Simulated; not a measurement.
Results of a calculation; reference values are marked as such.
How relativity changes the ionisation of the californium ion Cf3+ ([Rn] 5f9) to Cf4+ ([Rn] 5f8). Spin-unpolarised spherical Kohn-Sham, PBE, point nucleus unless stated (finite: rms radius 5.8435 fm), a radial shooting solver on a logarithmic mesh with Libxc functionals. A level marked "c x" has the speed of light scaled by that factor and shares open shells by 2j + 1; other Dirac levels either fill j = l - 1/2 first or share by 2j + 1.

level                               E(Cf3+) (hartree)  E(Cf4+) (hartree)  IE (eV)   HOMO  <r> HOMO (bohr)
non-rel.                                  -29820.2681        -29818.4651   49.062     5f            1.043
scalar-rel.                               -32944.1146        -32942.6142   40.827     5f            1.124
scalar-rel., finite nucleus               -32911.3206        -32909.8196   40.844     5f            1.123
Dirac, 2j+1 shares                        -33107.5483        -33106.0627   40.424  5f7/2            1.143
Dirac, low j first                        -33107.6848        -33106.2371   39.393  5f7/2            1.147
Dirac, 2j+1 shares, finite nucleus        -33073.9289        -33072.4425   40.445  5f7/2            1.143
Dirac, c x 0.85                           -35277.8427        -35276.4776   37.148  5f7/2            1.202
Dirac, c x 100                            -29820.5117        -29818.7088   49.061  5f7/2            1.043

NIST Atomic Spectra Database: 37.7 eV (semi-empirical). The relativistic part of the total energy of Cf3+ is -3254 hartree (Dirac, 2j+1 shares, finite nucleus), 11 % of the non-relativistic value. Spin polarisation and multiplet splitting of open shells are left out at every level.

Beside tabulated values, note that relativity, absent from the non-relativistic runs, is large for the heavy elements, and spin-unpolarised runs miss the spin-polarisation part of the exchange energy of open shells, and scalar-relativistic runs lack spin-orbit coupling.

Timing: 16 timed runs behind this needed 0.15 to 0.24 s of wall time each (median 0.22 s), on one thread (processor not recorded).
